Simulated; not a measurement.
System: C2N (charge 0, doublet). 
Geometry from a B3LYP-D3(BJ)/def2-TZVP optimisation:
```
N
C 1 1.2396
C 1 1.2396 2 180.00
```
Charge 0, spin multiplicity 2.

Property: vertical electron affinity (to the triplet state of charge -1; a negative value means that the extra electron is unbound and the number depends on the basis; each state is the SCF solution reached for its spin; the UHF <S^2> is 2.25 for the triplet (pure: 2.00) and 0.87 for the doublet (pure: 0.75)), in eV. Cores are frozen in the correlated levels unless marked. UHF or UKS for open shells. No spin-orbit coupling. No relativistic terms. Anions need diffuse functions: aug- sets have them; def2-D sets add few. 

| level | program | vertical electron affinity (eV) |
|---|---|---|
| SVWN5/def2-TZVPD | unnamed code | 2.38 |
| PBE/def2-TZVPD | unnamed code | ? |
| r2SCAN/def2-TZVPD | unnamed code | 2.24 |
| B3LYP/def2-TZVPD | unnamed code | 2.08 |
| PBE0/def2-TZVPD | unnamed code | ? |
| BHLYP/def2-TZVPD | unnamed code | ? |
| CAM-B3LYP/def2-TZVPD | unnamed code | 2.08 |
| wB97M-V/def2-TZVPD | unnamed code | ? |
| wB97X-V/def2-TZVPD | unnamed code | 1.91 |
| wB97X/def2-TZVPD | unnamed code | 2.05 |
| CCSD/aug-cc-pVDZ | unnamed code | 1.81 |
| CCSD/aug-cc-pVTZ | unnamed code | 1.89 |

Task: Some entries are withheld; supply them.

Result: 
- PBE/def2-TZVPD, vertical electron affinity (eV): 2.16
- PBE0/def2-TZVPD, vertical electron affinity (eV): 2.13
- BHLYP/def2-TZVPD, vertical electron affinity (eV): 1.87
- wB97M-V/def2-TZVPD, vertical electron affinity (eV): 1.88
